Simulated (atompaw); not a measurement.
# Logarithmic derivatives: boron, PAW (atompaw)

- Element: boron
- Generator: atompaw 4.2.0.5
- Type: PAW
- Functional: PBEsol
- Relativity: scalar-relativistic
- Frozen core: [He]
- Valence charge: 3
- Reference configuration: 2s1.5 2p1.5
- Partial waves: 2s (bound): rc 3.00 bohr; 2s channel at 2.1 Ry: rc 3.00 bohr; 2p (bound): rc 3.00 bohr; 2p channel at 4.1 Ry: rc 3.00 bohr; 3d channel at 0.2 Ry: rc 3.00 bohr; 3d channel at 0.95 Ry: rc 3.00 bohr
- Local potential: troulliermartins scheme with l = 3 at 0.5 Ry, radius 2.45 bohr
- Core correction: smooth core density matched at 2.20 bohr
- Augmentation charge: besselshape compensation charge, radius 2.95 bohr; PAW radius 3.00 bohr; waves and projectors: custom polynom gramschmidtortho

The phase is arctan(r·u′/u) with u = r·R(r), unwrapped; energies in Ry, scanned from -3 to 5 Ry. A pole is an energy at which the radial function vanishes at the test radius. The pseudo phase is shifted by a multiple of π to meet the all-electron one at the reference energy, and phase errors are pseudo minus all-electron; the curves can meet again beyond the range given. Levels narrower than the energy grid can be missing from the lists of poles.

```csv
channel,radius (bohr),reference energy (Ry),"poles, all-electron","poles, pseudo",unbroken range about the reference energy with phases within 0.05 rad,phase error 1 Ry above the reference energy (rad)
s,3.02,-0.71,"-0.40, 3.71","-0.40, 3.67",the whole range,-0.002
p,3.02,-0.28,"0.08, 3.51","0.11, 3.54",below 0.6,+0.063
d,3.02,0.20,2.26,2.26,below 4.1,+0.000
```

Phases in the p channel:

```
E (Ry)  all-electron  pseudo
 -3.00         1.371   1.374
 -2.52         1.350   1.355
 -2.04         1.321   1.327
 -1.56         1.274   1.282
 -1.08         1.179   1.192
 -0.60         0.806   0.827
 -0.12        -1.345  -1.338
  0.36        -1.724  -1.693
  0.84        -1.943  -1.861
  1.32        -2.494  -2.163
  1.80        -3.968  -3.398
  2.28        -4.447  -4.348
  2.76        -4.599  -4.572
  3.24        -4.679  -4.671
  3.72        -4.736  -4.735
  4.20        -4.789  -4.789
  4.68        -4.851  -4.847
```

Timing: the atompaw run behind this took 1 s on one thread (processor not recorded).
